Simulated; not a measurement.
The numbers below are computed, except where a source is named.
Neutral berkelium, configuration [Rn] 5f7 6d2.5 7s1.5 (fractional occupations, a model configuration). Code: a radial shooting solver on a logarithmic mesh with Libxc functionals. Model: Dirac Kohn-Sham, PBE, spin-unpolarised, spherical densities, finite nucleus; open shells are shared between the two j in proportion to 2j + 1; Fermi nuclear charge, rms radius 5.82 fm (estimated from 0.836 A^(1/3) + 0.57 fm).

Spin-orbit splittings of the eigenvalues, e(l+1/2) - e(l-1/2), with zeta = 2 splitting/(2l+1) and mean radii in bohr:

| shell | occ. | splitting (eV) | zeta (eV) | <r> j=l-1/2 | <r> j=l+1/2 |
|---|---|---|---|---|---|
| 2p | 6 | 4996 | 3331 | 0.04177 | 0.05270 |
| 3p | 6 | 1167 | 778.0 | 0.1271 | 0.1467 |
| 3d | 10 | 229.3 | 91.73 | 0.1260 | 0.1317 |
| 4p | 6 | 312.4 | 208.2 | 0.2909 | 0.3287 |
| 4d | 10 | 56.35 | 22.54 | 0.3234 | 0.3344 |
| 4f | 14 | 15.33 | 4.381 | 0.3189 | 0.3242 |
| 5p | 6 | 78.76 | 52.51 | 0.6213 | 0.7007 |
| 5d | 10 | 11.82 | 4.727 | 0.7704 | 0.7975 |
| 5f | 7 | 1.645 | 0.4699 | 1.129 | 1.161 |
| 6p | 6 | 13.25 | 8.831 | 1.450 | 1.698 |
| 6d | 2.5 | 0.7174 | 0.2870 | 2.791 | 3.044 |

Run time: the run behind this took 0.2 s of wall time on one thread (processor not recorded).
